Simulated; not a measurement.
The same redistribution along the group Ti, Zr, Hf.

Gas-phase electronic energies from the program, PBE0-D4/def2-TZVP geometries. CCSD(T)/CBS adds triple-zeta CCSD(T) − MP2 to the extrapolated MP2 energy (def2 sets, frozen cores). Functionals use def2-TZVPP. B3LYP here is the variant with VWN-RPA as its local correlation; programs differ in this. def2 core potentials past Kr. For Br, Hf, Ti, Zr outer-core shells are correlated without core-valence functions, which leaves a few kJ/mol of doubt a bond. Scalar relativity is left out up to krypton. One conformer a species, not always the lowest.

```json
{"reaction": "`[F][Ti]([F])([F])[Br]` + `CCB(O)S` → `[F][Ti]([F])([F])[SH]` + `CCB(O)Br`", "CCSD(T)/CBS(def2) (kcal/mol)": "?"}
{"reaction": "`[F][Zr]([F])([F])[Br]` + `CCB(O)S` → `[F][Zr]([F])([F])[SH]` + `CCB(O)Br`", "CCSD(T)/CBS(def2) (kcal/mol)": "13.9"}
{"reaction": "`[F][Hf]([F])([F])[Br]` + `CCB(O)S` → `[F][Hf]([F])([F])[SH]` + `CCB(O)Br`", "CCSD(T)/CBS(def2) (kcal/mol)": "13.7"}
```

Problem. Fill in the missing values. (Best estimate.)

Solution. The program gave: `[F][Ti]([F])([F])[Br]` + `CCB(O)S` → `[F][Ti]([F])([F])[SH]` + `CCB(O)Br`: +10.6 kcal/mol.

Largest T1 diagnostic: 0.025, for `[F][Ti]([F])([F])[SH]`.

Wall times of runs on species here (5 to 12 atoms): PBE0-D4/def2-TZVPP single point (8 runs), 1.4 to 17 s each; CCSD(T)/def2-TZVPP single point (8 runs), 40 s to 3.7 min each. They ran on 4 threads of various Arm Neoverse and Intel Xeon processors (where recorded). Some hosts were shared, so the times are rough. The program was a development build.
